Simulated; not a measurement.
The radium ion Ra39+, 49 electrons, occupied as [Kr] 4d10 4f3 (the NIST ground configuration). Method: scalar-relativistic Kohn-Sham, PBEsol, spin-polarised, spherical densities, finite nucleus; open shells are filled with parallel spins first (spin-orbit coupling, left out, can overturn this in heavy ions); Fermi nuclear charge, rms radius 5.7211 fm; computed with a radial shooting solver on a logarithmic mesh with Libxc functionals.

Unscreened Slater integrals over Kohn-Sham orbitals (eV). They are taken over the spin-up orbitals. Empty in this configuration: 5s.

\begin{tabular}{lr}
integral & value \\ \hline
F0(4f,4f) & 75.556 \\
F2(4f,4f) & 40.376 \\
F4(4f,4f) & 26.443 \\
F6(4f,4f) & 19.379 \\
F0(4f,4d) & 72.089 \\
F2(4f,4d) & 36.000 \\
F4(4f,4d) & 23.401 \\
G1(4f,4d) & 37.023 \\
G3(4f,4d) & 25.545 \\
G5(4f,4d) & 18.772 \\
F0(4f,4p) & 72.357 \\
F2(4f,4p) & 36.614 \\
G2(4f,4p) & 29.166 \\
G4(4f,4p) & 21.393 \\
F0(4f,4s) & 74.472 \\
G3(4f,4s) & 26.501 \\
F0(4f,5s) & 49.681 \\
G3(4f,5s) & 5.2560 \\
F0(4d,4d) & 70.251 \\
F2(4d,4d) & 35.830 \\
F4(4d,4d) & 24.365 \\
F0(4d,4p) & 70.413 \\
F2(4d,4p) & 36.116 \\
G1(4d,4p) & 45.078 \\
G3(4d,4p) & 28.807 \\
F0(4d,4s) & 72.170 \\
G2(4d,4s) & 36.049 \\
F0(4d,5s) & 49.062 \\
G2(4d,5s) & 5.7448 \\
F0(4p,4p) & 70.758 \\
F2(4p,4p) & 36.878 \\
F0(4p,4s) & 72.496 \\
G1(4p,4s) & 48.748 \\
F0(4p,5s) & 49.145 \\
G1(4p,5s) & 5.0264 \\
F0(4s,4s) & 74.445 \\
F0(4s,5s) & 49.674 \\
G0(4s,5s) & 3.6619 \\
F0(5s,5s) & 41.373 \\
\end{tabular}

Derived for the open shells (J is the average intra-shell exchange parameter used in DFT+U). 4f: F4/F2 = 0.655, F6/F2 = 0.480, J = (286 F2 + 195 F4 + 250 F6)/6435 = 3.349 eV.

Timing: the calculation behind this needed 0.2 s of wall time on one thread (processor not recorded).
